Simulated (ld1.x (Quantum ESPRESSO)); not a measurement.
# astatine: TM pseudisation with PBE, fully relativistic reference atom.

ld1.x (Quantum ESPRESSO) 7.5 input, shortened:

```
&input
   title='At', zed=85., rel=2, dft='PBE', iswitch=3,
   config='[Xe] 4f14 5d10 5f-2 6s1.75 6p5.25', rel_dist='average'
 /
 &inputp
   pseudotype=2, tm=.true., lloc=1,
   nlcc=.true., rcore=1.50
 /
4
6S  1  0   1.75   0.00  1.85  1.85  0.0
5D  3  2  10.00   0.00  1.80  1.80  0.0
5F  4  3  -2.00   0.15  2.00  2.00  0.0
6P  2  1   5.25   0.00  1.95  1.95  0.0
 &test
   configts(1)='5d10 6s1.75 6p5.25'
 /
```

Open shells are filled in proportion to 2j + 1 (rel_dist='average').

Poles of the logarithmic derivatives, all-electron (AE) and pseudo (PS). s: poles at 0.7 (AE) and 0.5, 3.7 (PS) Ry. p1/2: poles at 2.3 (AE) and 2.7 (PS) Ry. p3/2: poles at 3.5 (AE) and 2.7 (PS) Ry. d3/2: poles at -2.9 (AE) and -2.9 (PS) Ry. d5/2: poles at -2.6 (AE) and -2.6 (PS) Ry. f5/2: poles at 3.0 (AE) and 3.3 (PS) Ry. f7/2: poles at 3.1 (AE) and 3.4 (PS) Ry. Test radius 2.20 bohr.

- Cutoffs needed: 70 Ry and 110 Ry (the cutoffs (Ry, on a coarse ladder) from which the occupation-weighted sum of valence levels, in a spherical-Bessel basis at the reference potential, stays within 10 and 1 mRy of its value at 400 Ry)
- Ghost test: no extra level below or beside the all-electron valence levels (s, d3/2, d5/2, f5/2, f7/2, p1/2, p3/2 tested) (spherical-Bessel basis up to 400 Ry, 20 bohr box)
- Largest excitation error: +733 meV (all-electron minus pseudo) for 5d10 6s2 6p2, out of 7 test configurations

Cost: the run behind this took 2.8 s (wall time) on one thread (processor not recorded).
